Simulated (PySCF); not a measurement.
```xyz
9

N      1.9766     0.1941     0.1938
B      0.6476    -0.1218     0.2297
C     -0.6882    -0.5278     0.1927
N     -1.8386     0.1145    -0.3643
H      2.5748    -0.0138    -0.5921
H      2.4616     0.6527     0.9498
H     -0.9002    -1.5221     0.5783
H     -2.5973     0.1739     0.3048
H     -1.6362     1.0503    -0.6889
```

Charge 0, multiplicity 1.

### Question
Give the Mulliken and meta-Löwdin atomic charges from B3LYP-D3(BJ)/def2-TZVP run with PySCF.

### Answer

```csv
atom,Mulliken (e),meta-Löwdin (e)
N1,-0.40,-0.42
B2,-0.16,0.04
C3,0.02,-0.23
N4,-0.47,-0.47
H5,0.24,0.25
H6,0.25,0.25
H7,0.10,0.13
H8,0.21,0.22
H9,0.20,0.22
```
